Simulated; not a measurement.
Reactions of `CC[SiH]([SiH3])Cl`.

Calculated with an electronic-structure code (gas phase, PBE0-D4/def2-TZVP geometries, no zero-point term in ΔE). CCSD(T)/CBS is the MP2 limit (def2-TZVPP, def2-QZVPP) plus CCSD(T) − MP2 in def2-TZVPP, frozen cores. This one scheme is used for every species. Each species was taken in one conformer, which may not be the lowest.

Question: Order these by ΔE at CCSD(T)/CBS, lowest first. (Best estimate.)
A. `CC[SiH]([SiH3])Cl` + H–F → `CC[SiH](F)[SiH3]` + HCl
B. `CC[SiH]([SiH3])Cl` + H₂O → `O[SiH]([SiH3])Cl` + ethane
C. `CC[SiH]([SiH3])Cl` + HCl → `CC[SiH](Cl)Cl` + SiH₄
D. `CC[SiH]([SiH3])Cl` → `C[SiH2][SiH](C)Cl`
E. `CC[SiH]([SiH3])Cl` + H–F → `F[SiH]([SiH3])Cl` + ethane
F. `CC[SiH]([SiH3])Cl` + H₂O → `CC[SiH](O)[SiH3]` + HCl
G. `CC[SiH]([SiH3])Cl` → `CC[SiH3]` + `[SiH]Cl`
H. `CC[SiH]([SiH3])Cl` + NH₃ → `CC[SiH](N)[SiH3]` + HCl

Answer: E (-131.5 kJ/mol), C (-105.7 kJ/mol), B (-95.0 kJ/mol), D (-49.5 kJ/mol), A (-25.0 kJ/mol), F (+20.0 kJ/mol), H (+60.5 kJ/mol), G (+205.3 kJ/mol).

Largest T1 diagnostic: 0.013, for `[SiH]Cl`.

Wall-clock times of runs on species here: PBE0-D4/def2-TZVP relaxation (16 runs), 0.65 s to 1.9 min each. They ran on 2 to 4 threads of AMD EPYC 7R13 or Intel Xeon Platinum 8175M (where recorded), plus one NVIDIA H100 GPU for 4 of the runs. Some shared hosts and GPUs; development build.
